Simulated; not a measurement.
A set of 12 reactions (ligand exchange), with CCSD(T)/CBS values in kJ/mol:

```
                                                                        reaction      ΔE
`C=C=C[SiH2][SiH3]` + `[OH][AlH][CH2]F` → `F[CH2][AlH][O][SiH3]` + `C=C=C[SiH3]`  -105.0
                                  `[CH3][Sn][OH]` + CH₃OH → `C[O][Sn][OH]` + CH₄  -109.9
                               `OCC[AsH2]` + `N[SiH3]` → `[SiH3]N[AsH2]` + `CCO`    -2.3
    `Cl[Si](Cl)(Cl)[TeH]` + `O[Si](F)(F)F` → `F[Si](F)(F)O[Si](Cl)(Cl)Cl` + H₂Te   -59.4
                               `N=CB[SiH3]` + `N=C=CN` → `N=C=CNB[SiH3]` + `C=N`  -161.9
    `CB(N)C[SiH3]` + `[OH][Ga]([Cl])[Cl]` → `[SiH3][O][Ga]([Cl])[Cl]` + `CB(C)N`   -90.4
                 `[NH2][GeH2][NH2]` + `N[SiH2]S` → `N[SiH2][S][GeH2][NH2]` + NH₃   -59.1
                 `C=C(Br)N[SiH3]` + `NN[SiH3]` → `NN([SiH3])[SiH3]` + `C=C(N)Br`    -4.1
                         `Cl[SiH2]Cl` + `[OH][SnH3]` → `Cl[SiH2][O][SnH3]` + HCl   -36.6
                               `B[SiH2]N` + `C=C(S)Cl` → `BSC(=C)Cl` + `N[SiH3]`  -124.6
                     `[OH][AlH][NH][SiH3]` + H₂Se → `[SiH3][NH][AlH][SeH]` + H₂O     7.8
                                    `CC[CH2][SnH3]` + HBr → `[Br][SnH3]` + `CCC`  -128.1
```

Isolated molecules relaxed with PBE0-D4/def2-TZVP; ΔE leaves out vibrations. CCSD(T)/CBS adds triple-zeta CCSD(T) − MP2 to the extrapolated MP2 energy (def2 sets, frozen cores). This one scheme is used for every species. DFT in def2-TZVPP. Elements past krypton have def2 core potentials. For As, Br, Ga, Ge, Se, Sn, Te outer-core shells are correlated without core-valence functions, which leaves a few kJ/mol of doubt a bond. Scalar relativity is left out up to krypton. Each species was taken in one conformer, which may not be the lowest.

(1) Give the mean, mean absolute and largest difference (level minus CCSD(T)/CBS, kJ/mol) for: r2SCAN-D4, ωB97X-V, ωB97M-V, PBE, r2SCAN, PBE0, HF/def2-TZVPP, SCS-MP2/def2-TZVPP, CCSD/def2-TZVPP, CCSD(T)/def2-TZVPP, HF/def2-QZVPP, SCS-MP2/def2-QZVPP, MP2/CBS(def2), CCSD/CBS(def2). (Best estimate.)

The largest T1 diagnostic in the set is 0.017, for `C[O][Sn][OH]` (customary mark 0.02).

CCSD(T)/CBS is a level of theory with its own doubt, and the functionals carry their triple-zeta basis error, so these figures describe this set and don't rank the functionals.

## Answers

(1) The calculation gave: 
```
             level  mean  mean absolute  largest
         r2SCAN-D4  -0.6            4.3     -6.6
           ωB97X-V   0.6            3.6      8.2
           ωB97M-V  -0.2            2.8      7.3
               PBE   6.2            7.0     26.5
            r2SCAN  -0.1            4.1     -8.1
              PBE0   4.1            5.6     16.8
     HF/def2-TZVPP  -6.5           16.7    -33.1
SCS-MP2/def2-TZVPP  -2.1            4.5    -12.9
   CCSD/def2-TZVPP  -0.3            5.0    -15.9
CCSD(T)/def2-TZVPP  -0.2            3.2    -11.1
     HF/def2-QZVPP  -7.1           17.8    -35.7
SCS-MP2/def2-QZVPP  -2.1            3.7    -13.0
     MP2/CBS(def2)  -1.1            4.0     12.1
    CCSD/CBS(def2)  -0.1            3.0     -4.8
```

Wall times of runs on species here (2 to 15 atoms): PBE0-D4/def2-TZVPP single point (47 runs), 0.2 to 6 s each on 2 to 4 threads, plus one NVIDIA H100 GPU for 2 of the runs; B97M-V/def2-TZVPP single point (39 runs), 0.55 to 32 s each on 2 to 4 threads, plus one NVIDIA H100 GPU for one of the runs; wB97M-V/def2-TZVPP single point (47 runs), 0.55 to 24 s each on 2 to 4 threads, plus one NVIDIA H100 GPU for 2 of the runs; CCSD(T)/def2-QZVPP single point (13 runs), 0.95 s to 1.9 min each on 2 to 4 threads, plus one NVIDIA H100 GPU for 2 of the runs; PBE0-D4/def2-TZVP relaxation (47 runs), 0.65 s to 2.4 min each on 2 to 4 threads, plus one NVIDIA H100 GPU for 2 of the runs; PBE0-D4/def2-TZVP vibrational analysis (39 runs), 0.8 s to 4.4 min each on 2 to 4 threads, plus one NVIDIA H100 GPU for one of the runs. They ran on various AMD EPYC, Arm Neoverse and Intel Xeon processors (where recorded). Some hosts and some GPUs were shared, so the times are rough. The program was a development build.
